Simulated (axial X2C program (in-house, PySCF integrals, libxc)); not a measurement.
**Testing model relations on GeAt⁺**

A bond curve at the PBE0 level, 2c, was computed with an in-house all-electron X2C program for linear molecules (integrals from PySCF) (basis At dyall-cv3z [12s14p10d5f1g], Ge dyall-cv3z [9s9p7d4f1g] (cores contracted in-house)) for the state Ω = 0 (closed shell). Its fit gives Re = 2.5110 Å, ωe = 250.7 cm⁻¹, ωexe = 0.47 cm⁻¹ and αe = 1.266e-04 cm⁻¹; the masses are 209.9871 and 73.9212 u. Two-component means X2C with spin–orbit coupling and atomic mean-field Coulomb and Gaunt terms.

Q: Find the reduced mass, Be and the force constant.

A: From the PBE0 values: μ = 54.6743 u. Be = 16.8576/(μ Re²) = 0.0489 cm⁻¹. k = 5.8918×10⁻⁷ μ ωe² = 2.02 mdyn/Å.

Q: Give B0, the J = 1←0 line in GHz and the most populated J at 300 K (kT = 208.5 cm⁻¹).

A: B0 = Be − αe/2 = 0.04884 cm⁻¹; 2B0 = 2.928 GHz; J(max) ≈ √(kT/2B0) − 1/2 = 45.7, so J = 46.

Q: Where do the fundamental and the first overtone lie?

A: ν(1←0) = ωe − 2ωexe = 249.8 cm⁻¹; ν(2←0) = 2ωe − 6ωexe = 498.6 cm⁻¹.

Q: Estimate the centrifugal constant by the Kratzer relation.

A: D = 4Be³/ωe² = 7.44e-09 cm⁻¹.

Q: A Morse curve ties αe to the other constants (Pekeris). How well does that hold?

A: αe(Morse) = 6Be²/ωe × (√(ωexe/Be) − 1) = 1.202e-04 cm⁻¹; the PBE0 curve gives 1.266e-04 cm⁻¹, a ratio of 0.95.

The state is one determinant whose occupation by symmetry is held fixed; it was picked as the lowest of a PBE0 search that is not exhaustive.

Run time: the run behind this (2 atoms in its input) took 8.8 s of wall time on one thread (processor not recorded).
